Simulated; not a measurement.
Species: At II. Configuration: [Hg] 6p3 7p1 (not the ground configuration).

All-electron calculation, Dirac Kohn-Sham, LDA (Slater exchange, Perdew-Wang correlation), spin-unpolarised, spherical densities, point nucleus; open shells are shared between the two j in proportion to 2j + 1. Program: a radial shooting solver on a logarithmic mesh with Libxc functionals.

Energy parts (eV):
part                       energy
total                  -623541.33
kinetic                 736293.89
electron-nucleus      -1586003.49
Hartree                 237135.40
exchange-correlation    -10967.13

Orbitals (lengths in bohr, moments of r in powers of bohr; r(90%) holds 90 % of the orbital's charge):
1s1/2: occ. 2; eigenvalue (eV) -95699.28; <r^4> 2.955e-07; r(90%) 0.0281
2s1/2: occ. 2; eigenvalue (eV) -17345.64; <r^4> 0.00004169; r(90%) 0.100
2p1/2: occ. 2; eigenvalue (eV) -16683.15; <r^4> 0.00002436; r(90%) 0.0872
2p3/2: occ. 4; eigenvalue (eV) -14085.09; <r^4> 0.00004105; r(90%) 0.0995
3s1/2: occ. 2; eigenvalue (eV) -4241.772; <r^4> 0.001498; r(90%) 0.244
3p1/2: occ. 2; eigenvalue (eV) -3941.643; <r^4> 0.001289; r(90%) 0.235
3p3/2: occ. 4; eigenvalue (eV) -3356.053; <r^4> 0.001889; r(90%) 0.259
3d3/2: occ. 4; eigenvalue (eV) -2866.892; <r^4> 0.001223; r(90%) 0.233
3d5/2: occ. 6; eigenvalue (eV) -2743.699; <r^4> 0.001369; r(90%) 0.240
4s1/2: occ. 2; eigenvalue (eV) -1008.959; <r^4> 0.03203; r(90%) 0.521
4p1/2: occ. 2; eigenvalue (eV) -877.4143; <r^4> 0.03339; r(90%) 0.528
4p3/2: occ. 4; eigenvalue (eV) -730.9091; <r^4> 0.04793; r(90%) 0.577
4d3/2: occ. 4; eigenvalue (eV) -517.5761; <r^4> 0.05351; r(90%) 0.595
4d5/2: occ. 6; eigenvalue (eV) -490.2619; <r^4> 0.05943; r(90%) 0.611
4f5/2: occ. 6; eigenvalue (eV) -211.9350; <r^4> 0.07888; r(90%) 0.653
4f7/2: occ. 8; eigenvalue (eV) -205.4358; <r^4> 0.08333; r(90%) 0.662
5s1/2: occ. 2; eigenvalue (eV) -200.2178; <r^4> 0.6907; r(90%) 1.12
5p1/2: occ. 2; eigenvalue (eV) -153.0774; <r^4> 0.8935; r(90%) 1.20
5p3/2: occ. 4; eigenvalue (eV) -122.9666; <r^4> 1.331; r(90%) 1.32
5d3/2: occ. 4; eigenvalue (eV) -55.9952; <r^4> 3.071; r(90%) 1.63
5d5/2: occ. 6; eigenvalue (eV) -52.0328; <r^4> 3.516; r(90%) 1.69
6s1/2: occ. 2; eigenvalue (eV) -32.5699; <r^4> 23.39; r(90%) 2.71
6p1/2: occ. 1; eigenvalue (eV) -21.3200; <r^4> 44.49; r(90%) 3.18
6p3/2: occ. 2; eigenvalue (eV) -17.5460; <r^4> 70.24; r(90%) 3.57
7p1/2: occ. 0.333333; eigenvalue (eV) -5.4216; <r^4> 1908; r(90%) 8.17
7p3/2: occ. 0.666667; eigenvalue (eV) -4.8823; <r^4> 2594; r(90%) 8.80

The highest occupied level is 7p3/2 at -4.882 eV. The density falls to 0.001 e/bohr^3 at r = 4.60 bohr.

Time and hardware: the run behind this took 0.27 s of wall time on one thread (processor not recorded).
